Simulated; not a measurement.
Input (PBE/LANL2DZ): The .json file is the Basis Set Exchange's LANL2DZ.

Input:
```yaml
crystal:
  periodic: [false, false, false]
  atoms:
    - {symbol: Hg, position_ang: [-0.00000000, -0.00000000, -1.87332600]}
    - {symbol: Hg, position_ang: [0.00000000, 0.00000000, 1.87332600]}
basis:
  gaussian:
    orbitals: LANL2DZ.json
hamiltonian:
  xc: {name: PBE}
total_charge: 1
magnetization: {spin_polarized: true, initial_magnetization: 1}
```

Output:

```
Functional definition: PBE
integrals: 0.01 GiB planned
426 factors; their error is unknown
mean field: 0.11 GiB planned
mean field evaluation 1: about -2330.9641 eV, gradient 8.6e0 eV
mean field evaluation 2: about -2331.1740 eV, gradient 6.5e0 eV
mean field evaluation 4: about -2331.4641 eV, gradient 4.7e-2 eV
mean field evaluation 8: about -2331.4501 eV, gradient 3.7e-4 eV
mean field evaluation 16: about -2330.4586 eV, gradient 6.8e-5 eV
mean field -2331.45005069 eV, -85.6792090491 hartree, gradient 6.4e-6 eV, S^2 0.750915; 2 other end points of the search recorded, 0 dependent functions left out
reference -2331.45008038 eV, -85.6792101404 hartree; 12, 11 occupied and 24, 25 virtual orbitals, 426 factors
Total energy: -2331.45008038 eV, -85.6792101404 hartree
```

The dipole moment of an ion depends on the origin.

The geometry given is a B3LYP-D3(BJ)/def2-TZVP minimum of the species of charge 0 and multiplicity 1, not of this state.
